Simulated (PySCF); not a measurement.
B(H)(Cl)2(HNMe2) (C2H8BCl2N), SMILES CNC.ClBCl (of its parts, which are bonded in the computed structure), neutral, multiplicity 1. Atoms are numbered in the order given.

```xyz
14

B      0.7371     0.0654     0.0722
H      1.8175    -0.4647    -0.0759
Cl     0.5908     0.8563     1.7318
Cl     0.3063     1.1799    -1.3275
C     -0.1710    -2.0331    -1.0839
N     -0.3554    -1.1433     0.0738
C     -1.7533    -0.6959     0.2151
H     -0.8796    -2.8726    -1.0431
H     -0.3355    -1.4436    -1.9949
H      0.8604    -2.4056    -1.0883
H     -0.1072    -1.6572     0.9239
H     -2.4250    -1.5626     0.2882
H     -2.0077    -0.0867    -0.6607
H     -1.8259    -0.0718     1.1137
```

Geometry optimised at PBE0-D3(BJ)/def2-SVP. The structure was generated by enumeration; whether it is a known compound was not checked.

These are HF/pcSseg-1 (PySCF) values and carry that method's errors.

GIAO shieldings, no solvent; atoms listed in one row are averaged. δ = σ(ref) − σ: ¹¹B against BF3 (σ = 102.7 ppm); ¹H against TMS (σ = 31.99 ppm); ³⁵Cl against HCl (σ = 958.2 ppm); ¹³C against TMS (σ = 192.6 ppm); ¹⁵N against NH3 (σ = 267.3 ppm), references at their B3LYP-D3(BJ)/def2-TZVP geometries, non-relativistic (without spin–orbit terms, shifts of atoms bonded to Cl or Br come out too high).

| nucleus | atoms | count | δ (ppm) |
|---|---|---|---|
| ¹¹B | B1 | 1 | -9.5 |
| ¹H | H2 | 1 | 3.77 |
| ¹H | H12, H13, H14 | 3 | 3.04 |
| ¹H | H8, H9, H10 | 3 | 2.86 |
| ¹H | H11 | 1 | 2.38 |
| ³⁵Cl | Cl3 | 1 | 8.3 |
| ³⁵Cl | Cl4 | 1 | -36.6 |
| ¹³C | C5 | 1 | 38.7 |
| ¹³C | C7 | 1 | 34.1 |
| ¹⁵N | N6 | 1 | 53.1 |
